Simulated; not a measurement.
CH$_{6}$O$_{4}$SW (`C[O][W]([OH])([OH])([OH])=[S]`). The species carries charge 0 and has multiplicity 1. W takes the def2 core potential.

```xyz
13

C    -0.467   -1.329    1.658
O    -0.522   -0.037    1.124
W    -0.099    0.747   -0.508
O     1.695    1.145    0.033
O     0.733    0.591   -2.234
O    -1.150   -0.648   -1.277
S    -1.173    2.583   -0.488
H     0.569   -1.615    1.864
H    -1.039   -1.353    2.587
H    -0.901   -2.035    0.941
H     1.794    1.666    0.836
H     1.519    1.135   -2.337
H    -0.959   -0.850   -2.198
```

Question: What are the harmonic wavenumbers in cm⁻¹ at PBE0-D4/def2-TZVP (finite differences of forces, unscaled)? (Best estimate.)

Answer: the program gave: 40, 93, 122, 134, 189, 194, 232, 245, 291, 352, 363, 422, 459, 563, 571, 631, 662, 699, 714, 781, 813, 1149, 1167, 1193, 1458, 1485, 1488, 3025, 3100, 3124, 3865, 3867, 3870.

Question: Is this a minimum?

Answer: Yes, all 33 modes are real.

Question: Give the ideal-gas thermochemistry at 298.15 K and 1 bar (rigid rotor, harmonic oscillator; point group C1, symmetry number 1).

Answer: Zero-point energy 223.4 kJ/mol; H(298) − E = 254.1 kJ/mol; entropy 432.3 J/(mol·K), of which translation 179.9, rotation 121.7, vibration 130.7; G(298) − E = 125.2 kJ/mol. Modes under 100 cm⁻¹ are hindered rotations or soft bends, so the harmonic entropy is rough.

Question: And at 400, 500, 600, 800 and 1000 K?

Answer: 
```tsv
T (K)	H − E (kJ/mol)	S (J/mol/K)	G − E (kJ/mol)
400	271.8	483.2	78.5
500	291.2	526.5	28.0
600	312.1	564.6	-26.6
800	357.1	629.2	-146.2
1000	405.4	683.0	-277.6
```

Wall times of runs on this molecule (13 atoms): PBE0-D4/def2-TZVP vibrational analysis, 58 s; PBE0-D4/def2-TZVP relaxation, 2.1 min. They ran on one NVIDIA H100 GPU, with 3 threads (processor not recorded). Some GPUs were shared, and the program was a development build.
